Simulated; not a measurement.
Results of a calculation; reference values are marked as such.
Correlation energies from several functionals, in hartree. Species: Te4+ [Kr] 4d10 5s2; Cs [Xe] 6s1; Sr [Kr] 5s2. Level of theory: non-relativistic Kohn-Sham, LDA (Slater exchange, Perdew-Wang correlation), spin-polarised, spherical densities, point nucleus (a radial shooting solver on a logarithmic mesh with Libxc functionals). Every spin shell is full or empty, so the densities are truly spherical. Functionals are evaluated on that one density, not self-consistently.

| functional | Te4+ | Cs | Sr |
|---|---|---|---|
| PW92 | -4.7781 | -5.2582 | -3.4412 |
| VWN5 | -4.7990 | -5.2805 | -3.4563 |
| Wigner | -2.5933 | -2.9024 | -1.9977 |
| PBEsol | -2.9921 | -3.3406 | -2.1131 |
| LYP | -2.5133 | -2.7812 | -1.8359 |
| OP (B88) | -2.4462 | -2.6999 | -1.7665 |
| revTPSS | -2.6756 | -2.9905 | -1.8815 |
| SCAN | -2.6407 | -2.9549 | -1.8574 |
| Tao-Mo | -2.5587 | -2.8561 | -1.7675 |

Time and hardware: 3 timed runs behind this needed 0.28 to 0.35 s of wall time each, on one thread of Arm Neoverse N1. The hosts were shared with other jobs, which can slow a run.
